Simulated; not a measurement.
Reactions of CH4BFOSi, SMILES `FB1OC[SiH2]1`.

Gas-phase electronic energies from the program, PBE0-D4/def2-TZVP geometries. CCSD(T)/CBS is the MP2 limit (def2-TZVPP, def2-QZVPP) plus CCSD(T) − MP2 in def2-TZVPP, frozen cores. This one scheme is used for every species, atoms too. Double bonds are as drawn, so ΔE can hold a change between cis and trans. DFT in def2-TZVPP. B3LYP here is the variant with VWN-RPA as its local correlation; programs differ in this. Open shells (•) are unrestricted, without spin–orbit coupling. Spin–orbit coupling would lower the free atoms: a little for B, C, F, O, Si. Bonds to Ti are less sure, by a few kJ/mol each and by 10 to 20 or more in all where they break to atoms, as the def2 sets lack core-valence functions. Scalar relativity is left out up to krypton. Each species was taken in one conformer, which may not be the lowest.

```json
{"reaction": "`FB1OC[SiH2]1` → B• + C• + F• + 4 H• + O• + Si•", "B3LYP-D4 (eV)": "36.54", "CCSD/CBS(def2) (eV)": "35.97", "CCSD(T)/CBS(def2) (eV)": "36.57"}
{"reaction": "`FB1OC[SiH2]1` + H₂ → `B1OC[SiH2]1` + H–F", "B3LYP-D4 (eV)": "1.39", "CCSD/CBS(def2) (eV)": "1.27", "CCSD(T)/CBS(def2) (eV)": "1.29"}
{"reaction": "`FB1OC[SiH2]1` + `[F][Ti]([F])([SH])[SH]` → `SB1OC[SiH2]1` + `[F][Ti]([F])([F])[SH]`", "B3LYP-D4 (eV)": "-0.01", "CCSD/CBS(def2) (eV)": "0.01", "CCSD(T)/CBS(def2) (eV)": "0.05"}
{"reaction": "`FB1OC[SiH2]1` → `FC1([SiH3])BO1`", "B3LYP-D4 (eV)": "2.51", "CCSD/CBS(def2) (eV)": "2.63", "CCSD(T)/CBS(def2) (eV)": "2.61"}
{"reaction": "`FB1OC[SiH2]1` + H₂S → `SB1OC[SiH2]1` + H–F", "B3LYP-D4 (eV)": "0.79", "CCSD/CBS(def2) (eV)": "0.76", "CCSD(T)/CBS(def2) (eV)": "0.71"}
{"reaction": "`FB1OC[SiH2]1` + `CC(C)[O][AlH][Cl]` → `FB1OC[SiH]1Cl` + `CC(C)[O][AlH2]`", "B3LYP-D4 (eV)": "0.82", "CCSD/CBS(def2) (eV)": "0.87", "CCSD(T)/CBS(def2) (eV)": "0.86"}
{"reaction": "`FB1OC[SiH2]1` → `F[SiH]1BCO1`", "B3LYP-D4 (eV)": "0.62", "CCSD/CBS(def2) (eV)": "0.50", "CCSD(T)/CBS(def2) (eV)": "0.55"}
{"reaction": "`FB1OC[SiH2]1` + `C/C=C(/C)F` → `B1OC[SiH2]1` + `C/C(F)=C(/C)F`", "B3LYP-D4 (eV)": "2.33", "CCSD/CBS(def2) (eV)": "2.41", "CCSD(T)/CBS(def2) (eV)": "2.39"}
```

Largest T1 diagnostic: 0.026, for `[F][Ti]([F])([SH])[SH]`, so its coupled-cluster energy is less sure.

Wall times of runs on species here (2 to 14 atoms): CCSD(T)/def2-QZVPP single point (3 runs), 0.15 to 8 s each on 2 threads; B3LYP-D4/def2-TZVPP single point (15 runs), 0.1 to 18 s each on 2 to 4 threads; PBE0-D4/def2-TZVP relaxation (15 runs), 0.15 to 91 s each on 2 to 4 threads, plus one NVIDIA H100 GPU for one of the runs; PBE0-D4/def2-TZVP vibrational analysis (13 runs), 0.15 s to 4.1 min each on 2 to 4 threads, plus one NVIDIA H100 GPU for one of the runs. They ran on various Arm Neoverse and Intel Xeon processors (where recorded). Some hosts and some GPUs were shared with other jobs. The program was a development build.
